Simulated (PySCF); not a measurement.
Work out the structure from these simulated measurements.

Formula: C5H2F3N.

* Couplings: largest of the computed one-bond spin–spin couplings (means over like bonds): 19F–13C -543.2, 19F–13C -319.6, 19F–13C -232.0, 13C–1H +161.4, 13C–1H +159.5 Hz [B3LYP/pcJ-1, spin–dipole term left out for some pairs]
* 1H NMR: chemical shifts (computed TMS as zero) by class: 5.82 (1 H), 5.69 (1 H) ppm [GIAO PBE0/pcSseg-1]
* Rotational structure: rotational constants A, B, C: 1.662, 1.358, 0.993 GHz [GFN2-xTB]
* 13C NMR: chemical shifts (computed TMS as zero) by class: 152.5 (1 C), 117.9 (1 C), 102.1 (1 C), 75.3 (1 C), 68.0 (1 C) ppm [GIAO PBE0/pcSseg-1]
* NMR, other nuclei: isotropic shieldings of nuclei other than C and H, by class: -43 (1 N), 311 (1 F), 320 (1 F), 433 (1 F) ppm [GIAO PBE0/pcSseg-1]
* Triplet: lowest triplet excitation (Tamm–Dancoff): 5.03 eV [TDA B3LYP/def2-SVPD]
* UV, first state: lowest singlet excitation: 6.43 eV (193 nm, f = 0.008) [TDDFT B3LYP/def2-SVPD]

The electronic properties come from PySCF, for the isolated species, density fitting. Levels stand in brackets. The structure is a single GFN2-xTB conformer in the gas phase; no vibrational or solvent corrections. Each NMR value is the plain mean over a class of atoms that symmetry, rotation or inversion makes alike.

Question: What is the compound? Reason from the data.

Answer: Numbering: `[N:1]#[C:2][C@@:3]1([F:4])[C:5]([F:6])=[C:7]1[CH2:8][F:9]`. Its formula, C5H2F3N, gives 4 degrees of unsaturation: 1 ring and 3 π bonds in the structure found. 5 carbons fall into 5 classes; from least to most shielded: vinylic C–F carbon [C5] (152.5 ppm), nitrile carbon [C2] (117.9 ppm), fully substituted alkene carbon [C7] (102.1 ppm), sp3 C–F carbon [C8] (75.3 ppm), sp3 C–F carbon [C3] (68.0 ppm). Hydrogen classes from least to most shielded: 1 H on an sp3 C–F carbon, C8 (5.82 ppm), 1 H on an sp3 C–F carbon, C8 (5.69 ppm). The other shieldings belong to: -43 ppm, nitrile nitrogen [N1]; 311 ppm, vinyl fluorine [F6]; 320 ppm, alkyl fluorine [F4]; 433 ppm, alkyl fluorine [F9]. The couplings run between: -543.2 Hz, vinyl fluorine [F6] and vinylic C–F carbon [C5]; -319.6 Hz, alkyl fluorine [F4] and sp3 C–F carbon [C3]; -232.0 Hz, alkyl fluorine [F9] and sp3 C–F carbon [C8]; +161.4 Hz, sp3 C–F carbon [C8] and its hydrogen; +159.5 Hz, sp3 C–F carbon [C8] and its hydrogen. The optimised geometry has point group C1 and is an asymmetric top. Structure: `N#C[C@@]1(F)C(F)=C1CF`. Computed isomers that give other values at the same levels: `N#CCC1(F)C(F)=C1F` (13C chemical shifts (computed TMS as zero) by class: 122.5 (2 C), 118.9 (1 C), 91.5 (1 C), 22.7 (1 C) ppm); `[H]/N=C\C#CC(F)=C(F)F` (13C chemical shifts (computed TMS as zero) by class: 175.6 (1 C), 153.3 (1 C), 123.9 (1 C), 110.6 (1 C), 83.8 (1 C) ppm). The assignments are read from this structure; whether some other isomer fits the data as well wasn't checked. The mirror image fits equally.

Conformer computed: `[N:1]#[C:2][C@@:3]1([F:4])[C:5]([F:6])=[C:7]1[CH2:8][F:9]`: C5–C7–C8–F9 142°.

Wall times with 11 atoms in the input: PBE0/pcSseg-1 NMR shielding (3 runs), 17 to 19 s each on one thread of Arm Neoverse V1; TDDFT B3LYP/def2-SVPD, 42 s on one thread of AMD EPYC 7R13; B3LYP/pcJ-1 indirect spin-spin coupling, 60 s on one thread of Intel Xeon Platinum 8259CL. Each time covers all that its run computed. The hosts were shared, so the times are rough.
